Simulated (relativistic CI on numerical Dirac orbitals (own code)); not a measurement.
## What each ingredient does to the levels of Lv¹⁰⁸⁺

Base calculation: Dirac-Coulomb-Breit CI, orbitals from a KLI potential per configuration, model QED (radiative potential, 1s self-energy scaled to tabulated hydrogen-like ionisation energies up to Z = 110 and extrapolated), unscaled Slater integrals.

CI space (outside the closed core 1s2): 2s²2p⁴, 2s2p⁵, 2p⁶, 2s²2p³3s, 2s²2p³3p, 2s²2p³3d, 2p⁵3s, 2s2p⁴3s, 2p⁵3p, 2s²2p³4s, 2s²2p³4p, 2s²2p²3s², 2p⁵3d, 2s2p⁴3p, 2s²2p³4d, 2s²2p³4f, 2s²2p²3s3p, 2s2p⁴3d, 2s²2p³5s, 2s²2p²3s3d, 2s²2p³5p, 2s²2p²3p², 2s²2p³5d, 2s²2p³5f, 2s²2p³5g, 2s²2p²3p3d, 2s²2p²3d², 2s2p³3s², 2s2p⁴4s, 2s2p³3s3p, 2s2p⁴4p, 2s2p⁴4d, 2s2p⁴4f, 2s2p³3s3d, 2s2p³3p², 2s2p³3p3d. Levels of other configurations are missing.

The lowest level and the first level of each name with at least 55 % of one term (blank where a level has no safe partner in the second run):

```
        Level  Base (eV)  Shift (eV)
   2s²2p⁴ ³P2        0.0         0.0
   2s²2p⁴ ¹S0      126.5        +1.6
   2s²2p⁴ ³P1    13636.1        -4.5
   2s²2p⁴ ¹D2    13642.7        -4.6
   2s2p⁵ ³P°2    14341.1        -2.6
   2s2p⁵ ¹P°1    14517.8        -1.9
 2s²2p³3p ³P0    24018.9        -1.1
2s²2p³3d ³P°0    24150.1        -0.8
   2s²2p⁴ ³P0    27451.9        +4.3
   2s2p⁵ ³P°0    28056.5        -5.2
   2s2p⁵ ³P°1    28093.5        -5.0
      2p⁶ ¹S0    28953.4       -14.3
 2s²2p³4p ³P0    32483.4        -6.9
2s²2p³4d ³P°0    32536.4        -7.7
```

At this charge energies of transitions that change n are usually good to better than 1 %, and those within a shell (Δn = 0) to a few per cent.

Question: One thing was changed in a second run, which moved the levels as shown. Which?
A. Breit term removed
B. QED terms removed
C. configuration mixing switched off

Answer: C. Configuration mixing switched off. Without mixing, levels that were pushed by configurations of the same parity and J return to their single-configuration places.

LS names give the leading component of a level, which can be under half, so a name can repeat, a term be missing and a line seem to break the LS rules.

Timing: of two timed runs behind this, the shorter needed 4.2 s of wall time and the longer 4.4 s, on one thread (processor not recorded).
